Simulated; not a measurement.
input.yaml

```yaml
crystal:
  periodic: [false, false, false]
  atoms:
    - { symbol: Si, position_ang: [-1.425001, 0.985822, -1.05955] }
    - { symbol: "N", position_ang: [-0.608899, -0.53582, -0.539006] }
    - { symbol: H, position_ang: [-0.481335, 1.713203, -1.945678] }
    - { symbol: H, position_ang: [-1.767339, 1.750135, 0.167478] }
    - { symbol: H, position_ang: [-2.687293, 0.712116, -1.817915] }
    - { symbol: H, position_ang: [0.774364, 0.430269, 0.321243] }
    - { symbol: F, position_ang: [1.129804, 1.273576, 0.447176] }
    - { symbol: H, position_ang: [0.963314, -1.431492, 0.917421] }
    - { symbol: "N", position_ang: [1.712486, -1.279096, 1.59333] }
    - { symbol: H, position_ang: [-1.211667, -1.146274, 0.01551] }
    - { symbol: H, position_ang: [-0.265526, -1.091605, -1.324505] }
    - { symbol: H, position_ang: [2.478017, -0.876599, 1.050982] }
    - { symbol: H, position_ang: [1.388875, -0.504236, 2.173513] }
magnetization:
  spin_polarized: true
basis:
  gaussian: { orbitals: def2-SVP }
hamiltonian:
  xc: r2scan
relax:
  f_tol: 0.03
  max_steps: 50
```

Run as:

```bash
$ dft run input.yaml --threads 4 --pin off --max-ram 5120MiB --backend cpu --events-out ev --progress --plain --runs-dir out
```

Hardware: 4 threads of Arm Neoverse N1 (shared host).

**Question.** Roughly how long does this run take, and how much memory?

**Answer.** 2.9 min, with a peak of 0.23 GiB, for 37 ionic steps.
